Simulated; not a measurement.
Reactions of `B[O][Al]([OH])[F]`.

Computed with an electronic-structure code on PBE0-D4/def2-TZVP structures; ΔE is electronic, products minus reactants. CCSD(T)/CBS adds triple-zeta CCSD(T) − MP2 to the extrapolated MP2 energy (def2 sets, frozen cores). This one scheme is used for every species. DFT in def2-TZVPP. For Br, Se outer-core shells are correlated without core-valence functions, which leaves a few kJ/mol of doubt a bond. Scalar relativity is left out up to krypton. One conformer a species, not always the lowest. Close contacts that the SMILES don't draw, and that count in the energies: Br···B 2.28 Å in `BC(F)Br`.

```
                                                                        reaction  PBE0-D4 (kJ/mol)  ωB97M-V (kJ/mol)  PBE-D4 (kJ/mol)  CCSD/CBS(def2) (kJ/mol)
                          `B[O][Al]([OH])[F]` + H₂O → `[OH][Al]([OH])[F]` + `BO`                -5                -6               -9                       -1
                 `B[O][Al]([OH])[F]` + `C=C=NC` → `BN=C=C` + `C[O][Al]([OH])[F]`                44                52               37                       56
                   `B[O][Al]([OH])[F]` + `CNCCN` → `BNCCN` + `C[O][Al]([OH])[F]`                 8                10                4                       14
                        `B[O][Al]([OH])[F]` + H₂Se → `[OH][Al]([F])[SeH]` + `BO`                 3                12                0                       14
                                `B[O][Al]([OH])[F]` + H₂ → `B[O][AlH][OH]` + H–F               147               154              148                      155
     `B[O][Al]([OH])[F]` + `FC([SiH3])Br` → `BC(F)Br` + `[OH][Al]([F])[O][SiH3]`               -13                -9              -13                       -8
       `B[O][Al]([OH])[F]` + `CN(C)[SiH3]` → `BN(C)C` + `[OH][Al]([F])[O][SiH3]`               -84               -85              -84                      -89
                      `B[O][Al]([OH])[F]` + `OBF` → `BOBF` + `[OH][Al]([OH])[F]`                27                26               28                       24
`B[O][Al]([OH])[F]` + `F[SiH2]N[SiH3]` → `B[SiH2]N[SiH2]F` + `[OH][Al]([OH])[F]`               160               168              153                      173
                  `B[O][Al]([OH])[F]` + `C=CCN` → `BNCC=C` + `[OH][Al]([OH])[F]`               -29               -26              -34                      -22
```

Task: Give the CCSD(T)/CBS values in the same order. (Estimate.)

Result: Computed: -2, 55, 12, 10, 156, -11, -90, 24, 168, -26 kJ/mol.

Largest T1 diagnostic: 0.017, for `BN=C=C`.

Wall times of runs on species here (2 to 15 atoms): PBE-D4/def2-TZVPP single point (25 runs), 0.1 to 6.5 s each on 2 to 4 threads; PBE0-D4/def2-TZVPP single point (25 runs), 0.05 to 6 s each on 2 to 4 threads; B97M-V/def2-TZVPP single point (23 runs), 0.15 to 20 s each on 2 to 4 threads; PBE0-D4/def2-TZVP relaxation (25 runs), 0.15 to 66 s each on 2 to 4 threads, plus one NVIDIA H100 GPU for one of the runs; CCSD(T)/def2-TZVPP single point (25 runs), 0.1 s to 15 min each on 2 to 4 threads, plus one NVIDIA H100 GPU for 2 of the runs; PBE0-D4/def2-TZVP vibrational analysis (23 runs), 0.15 s to 5 min each on 2 to 4 threads, plus one NVIDIA H100 GPU for one of the runs. They ran on various AMD EPYC, Arm Neoverse and Intel Xeon processors (where recorded). Some hosts and some GPUs were shared, and the program was a development build.
